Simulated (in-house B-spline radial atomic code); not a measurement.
Pa VI (Pa5+): [Xe] 4f14 5d10 6s2 6p5 9g1 (an excited or competing configuration)

Computed with a radial B-spline atomic code at the basis-set limit: Dirac-Hartree-Fock, average of configuration, Fermi nucleus of rms radius 5.69952 fm.

Effective charges: Z_r = [3n² - l(l+1)]/(2<r>) from the radius, Z_e = n√(-2ε) from the energy, and Slater's rules. Values are occupation-weighted means over j. An effective charge above Z reflects the relativistic contraction of the inner shells.

```
shell  electrons   ε (eV)  <r> (bohr)     Z_r    Z_e  Slater
   1s          2  -113480     0.01388  108.08  91.33   90.70
   2s          2   -21349     0.05748  104.39  79.22   86.85
   2p          6   -18134     0.05337   93.68  73.02   86.85
   3s          2  -5503.9      0.1495   90.33  60.34   79.75
   3p          6  -4581.7      0.1527   81.88  55.05   79.75
   3d         10  -3628.6      0.1404   74.81  48.99   69.85
   4s          2  -1488.6      0.3255   73.74  41.84   63.25
   4p          6  -1178.2      0.3474   66.20  37.22   63.25
   4d         10  -818.51      0.3631   57.84  31.02   51.85
   4f         14   -451.9      0.3619   49.74  23.05   40.45
   5s          2  -394.97      0.6852   54.73  26.94   33.35
   5p          6  -295.14      0.7636   47.80  23.29   33.35
   5d         10  -173.31      0.8967   38.47  17.85   19.85
   6s          2  -116.53       1.456   37.09  17.56   13.60
   6p          5  -87.271       1.678   31.59  15.20   13.60
   9g          1  -6.2238       17.88    6.23   6.09       -
```

The least bound orbital is 9g7/2 at -6.222 eV, and it is also the most diffuse (<r> = 17.89 bohr).

Spin-orbit splittings of the orbital energies (j = l + 1/2 above j = l - 1/2 when positive): 2p 3630 eV, 3p 842.6 eV, 3d 170.6 eV, 4p 221.3 eV, 4d 41.12 eV, 4f 10.46 eV, 5p 51.65 eV, 5d 7.896 eV, 6p 10.96 eV, 9g -0.002831 eV.

For the 1s electron the small component carries 12.4 % of the norm, the zero-frequency Breit interaction raises the level by 491.8 eV, self-energy by 334.9 eV, and vacuum polarisation lowers it by 82.2 eV.

The density falls to 0.001 bohr⁻³ at 3.247 bohr; Σ<r²> = 402.58 bohr² gives, by the non-relativistic formula and without the paramagnetism of open shells, a Langevin diamagnetic susceptibility of -318.8×10⁻⁶ cm³/mol.

Cost: the run behind this needed 2.1 s of wall time on one thread (processor not recorded).
